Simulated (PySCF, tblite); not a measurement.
Species: C₉H₉FO₂.
Atom-mapped SMILES: `[CH3:1][C:2](=[O:3])[O:4][C@@H:5]1[CH2:6][C@:7]12[CH:8]=[CH:9][C:10]([F:11])=[CH:12]2` (hydrogens: H13, H14, H15 on C1; H16 on C5; H17, H18 on C6; H19 on C8; H20 on C9; H21 on C12)

Structure optimised with GFN2-xTB, isolated species.

List the bond lengths, angles and torsions at this level.

| bond | length (pm) |
| --- | --- |
| C1–C2 | 150.3 |
| C2=O3 | 119.9 |
| C2–O4 | 134.8 |
| O4–C5 | 139.8 |
| C5–C6 | 147.7 |
| C6–C7 | 152.0 |
| C7–C8 | 147.1 |
| C8=C9 | 134.4 |
| C9–C10 | 144.3 |
| C10–F11 | 133.9 |
| C10=C12 | 134.4 |
| C5–C7 | 153.2 |
| C7–C12 | 147.0 |
| C1–H13, C1–H14, C1–H15 | 108.7 |
| C5–H16 | 108.4 |
| C6–H17 | 107.9 |
| C6–H18 | 107.8 |
| C8–H19 | 107.3 |
| C9–H20 | 107.3 |
| C12–H21 | 107.2 |

Bonds in one row agree within 1 pm and their mean is given. A selection of angles:
| angle | degrees |
| --- | --- |
| C2–C1–H13 | 109.5 |
| H13–C1–H14 | 110.0 |
| H13–C1–H15 | 108.2 |
| C1–C2–O3 | 126.0 |
| C1–C2–O4 | 110.4 |
| O3–C2–O4 | 123.6 |
| C2–O4–C5 | 117.4 |
| O4–C5–C6 | 117.6 |
| O4–C5–C7 | 117.6 |
| O4–C5–H16 | 113.3 |
| C6–C5–C7 | 60.7 |
| C6–C5–H16 | 121.1 |
| C7–C5–H16 | 116.9 |
| C5–C6–C7 | 61.4 |
| C5–C6–H17 | 117.3 |
| C5–C6–H18 | 118.7 |
| C7–C6–H17 | 116.2 |
| C7–C6–H18 | 117.5 |
| H17–C6–H18 | 115.2 |
| C6–C7–C8 | 122.3 |
| C6–C7–C12 | 123.3 |
| C8–C7–C12 | 105.4 |
| C5–C7–C6 | 57.9 |
| C5–C7–C8 | 121.2 |
| C5–C7–C12 | 121.3 |
| C7–C8–C9 | 108.9 |
| C7–C8–H19 | 123.2 |
| C9–C8–H19 | 127.9 |
| C8–C9–C10 | 107.8 |
| C8–C9–H20 | 128.1 |
| C10–C9–H20 | 124.2 |
| C9–C10–F11 | 122.5 |
| C9–C10–C12 | 111.2 |
| F11–C10–C12 | 126.3 |
| C10–C12–H21 | 128.3 |
| C7–C12–C10 | 106.8 |
| C7–C12–H21 | 124.9 |

Torsions: C1–C2–O4–C5 -179° (antiperiplanar); C2–O4–C5–C6 -174° (antiperiplanar); O4–C5–C6–C7 -108° (anticlinal); C5–C6–C7–C8 109° (anticlinal); C6–C7–C8–C9 148° (anticlinal); C7–C8–C9–C10 0° (synperiplanar); C8–C9–C10–F11 180° (antiperiplanar); C9–C10–C12–C7 0° (synperiplanar); O4–C5–C7–C6 108° (anticlinal); C6–C7–C12–C10 -148° (anticlinal).

The 9 C–C bonds span 1.344 Å (C10=C12, drawn double) to 1.532 Å (C5–C7, drawn single), a spread of 0.188 Å. The 3 C–O bonds span 1.199 Å (C2=O3, drawn double) to 1.398 Å (O4–C5, drawn single), a spread of 0.199 Å. Of the pairs four or more bonds apart, O3···H16 is among the closest relative to their van der Waals radii: 2.33 Å, 86 % of the sum of Bondi's values. The 5-membered ring C7–C8–C9–C10–C12 has internal angles of 105.4° to 111.2°; it is planar, 0.00 Å rms from its mean plane, widest ring torsion 1°. The 3-membered ring C5–C6–C7 has internal angles of 57.9° to 61.4°.

Point group: C1 (no symmetry element, even within 0.4 Å). GFN2-xTB frequencies show an imaginary mode (31i cm⁻¹), so the point is no minimum at that level.

All values are computed, not measured.

One of the runs behind this, the PBE0/pcSseg-1 NMR shielding run (21 atoms in its input), took 1.9 min of wall time on one thread (processor not recorded).
